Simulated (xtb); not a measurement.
F$_{4}$Ti, quintet, geometry from GFN2-xTB of the triplet state, a flattened tetrahedron (such geometries of metal compounds can be far from the true shape) (an excited state, set by hand: the ground state of TiF$_{4}$ is a closed-shell singlet).

Input for xtb:
```
$ xtb mol.xyz --gfn 0 --chrg 0 --uhf 4 --json

# file mol.xyz
5

Ti    -0.00000000    -0.00000000    -0.00000000
F      1.25633748     0.24806843    -1.23212847
F      1.13924286    -0.58019840     1.23432488
F     -1.27182203    -0.37572621    -1.18294586
F     -1.12375831     0.70785618     1.18074945
```

### Question
Predict the total energy from GFN0-xTB (xtb).

### Answer
-17.1749 Eh

### Question
Predict the partial charges in atom order from GFN0-xTB.

### Answer
Ti1 1.27, F2 -0.32, F3 -0.32, F4 -0.32, F5 -0.32

GFN0-xTB takes these charges from a classical electronegativity-equilibration model, which sees only the geometry and the total charge, so they don't depend on the spin state.
